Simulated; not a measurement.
Rn36+, configuration [Kr] 4d10 4f4.

Calculated with a radial shooting solver on a logarithmic mesh with Libxc functionals: non-relativistic Kohn-Sham, r2SCAN, spin-polarised, spherical densities, point nucleus; open shells are filled with parallel spins first (spin-orbit coupling, left out, can overturn this in heavy ions); meta-GGA in the generalised Kohn-Sham scheme; relativity is left out, which matters for an element this heavy.

Energy parts (hartree):
| part | energy |
|---|---|
| total | -21157.2896 |
| kinetic | 21154.3104 |
| electron-nucleus | -47619.1342 |
| Hartree | 5643.3097 |
| exchange-correlation | -335.7755 |

Orbitals (lengths in bohr, moments of r in powers of bohr; <r^-3> diverges for s and p1/2; r(max) is where P^2 peaks):
orbital  occ.  eigenvalue (hartree)  <1/r>   r(max)       <r^4>  <r^-3>
1s up       1             -3260.877  85.44  0.01168   4.311e-07       -
1s down     1             -3260.878  85.44  0.01168   4.311e-07       -
2s up       1             -599.2843  20.20  0.06330  0.00006829       -
2s down     1             -599.2732  20.20  0.06330  0.00006826       -
2p up       3             -579.7634  20.23  0.04906  0.00004255   22760
2p down     3             -579.7559  20.23  0.04906  0.00004254   22760
3s up       1             -184.3351  7.958   0.1714    0.002183       -
3s down     1             -183.9534  7.969   0.1713    0.002176       -
3p up       3             -175.0801  7.906   0.1609    0.001907    5139
3p down     3             -174.7367  7.917   0.1608    0.001899    5155
3d up       5             -157.8825  7.827   0.1261    0.001235   921.2
3d down     5             -157.6422  7.837   0.1260    0.001228   924.0
4s up       1             -76.81448  3.782   0.3660     0.03518       -
4s down     1             -76.48572  3.770   0.3663     0.03544       -
4p up       3             -72.58545  3.717   0.3621     0.03538    1488
4p down     3             -72.24562  3.704   0.3625     0.03568    1475
4d up       5             -64.88414  3.595   0.3474     0.03438   252.2
4d down     5             -64.51312  3.581   0.3479     0.03475   249.8
4f up       4             -54.89133  3.407   0.2895     0.02779   66.83
4f down     0             -54.43558  3.398   0.2901     0.02826   66.52
5s up       0             -41.16787  2.101   0.6786      0.3330       -
5s down     0             -40.95896  2.097   0.6799      0.3366       -
5p up       0             -39.21885  2.056   0.6866      0.3545   564.5
5p down     0             -39.00715  2.050   0.6880      0.3590   561.6

The highest occupied level is 4f up at -1493.7 eV. Spin moment in Bohr magnetons: 4. Virial ratio -V/T = 2.00014.

The run behind this took 0.16 s (wall time) on one thread (processor not recorded).
